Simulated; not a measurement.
Harmonic frequencies (cm⁻¹) at PBE0-D4/def2-TZVP from the program: 16, 99, 133, 152, 294, 515, 584, 614, 733, 750, 806, 1198, 1449, 1451, 3076, 3173, 3186, 3892.

Each molecule was computed in one conformer, which needn't be the lowest.

Q: Which molecule is it?
A. `[CH3][In]([OH])[F]`
B. `[NH2][In]([F])[F]`
C. `C[NH][In]([Cl])[Cl]`
D. `C[O][In]([SH])[SH]`

A: A.

Wall-clock times of runs on species here: PBE0-D4/def2-TZVP vibrational analysis (4 runs), 66 s to 3.9 min each. They ran on 2 to 4 threads of Arm Neoverse V1 or Arm Neoverse V2 (where recorded). Some shared hosts; development build.
